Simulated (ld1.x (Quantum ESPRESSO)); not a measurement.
# oxygen: excitation energies, all-electron against ultrasoft

oxygen, ultrasoft, made with ld1.x (Quantum ESPRESSO) 7.5 (BP86, scalar-relativistic). Core [He], reference 2s2 2p4. Waves: 2s (bound): rcut 0.55, rcutus 0.65 bohr; 2s channel at -0.7 Ry: rcut 0.55, rcutus 0.65 bohr; 2p (bound): rcut 1.80, rcutus 2.40 bohr; 2p channel at 0.85 Ry: rcut 1.80, rcutus 2.40 bohr; 3d channel at 0.45 Ry: rcut 1.80, rcutus 2.35 bohr. Local part: all-electron potential smoothed inside 1.05 bohr (lloc = -2). Core correction: a·sin(br)/r model core inside 0.55 bohr. Augmentation charge: PSQ, inside the norm-conserving radii.

Energies are relative to the spin-unpolarised reference configuration 2s2 2p4; without spin polarisation the order of configurations can differ from experiment. Not all tests gave a result: 1 of 7 tests not solved or not reliable. Left out of the table: 2s2 2p3 (solver errors, printed error -231 eV). The frozen-core shift is the all-electron ΔE with the core orbitals held at their reference shape minus the fully relaxed ΔE.

Its overlap operator is not positive definite in a basis up to 400 Ry (lowest eigenvalue p -0.10), so the file is unfit for use: the generalised eigenproblem breaks down once the basis is large enough, and its test numbers describe a broken file.

```tsv
valence configuration	charge	ΔE all-electron (eV)	error AE − PS (meV)	frozen-core shift (meV)
2s2 2p2	+2	50.189	+59	+1.4
2s2 2p1	+3	104.124	+305	+7.7
2s1 2p5	0	14.948	+31	+0.4
2s2 2p4.3	-0.3	-2.152	+8.6	0.0
2s1 2p4	+1	31.760	+27	+0.6
2s2 2p3.5	+0.5	6.332	+21	0.0
```

Levels in the configuration 2s1 2p5:

```tsv
level	all-electron (eV)	pseudo (eV)
2s	-24.523	-24.491
2p	-9.559	-9.590
```

The ghost test of this file was not conclusive.

Timing: the calculation behind this took 1.9 s of wall time on one thread (processor not recorded).
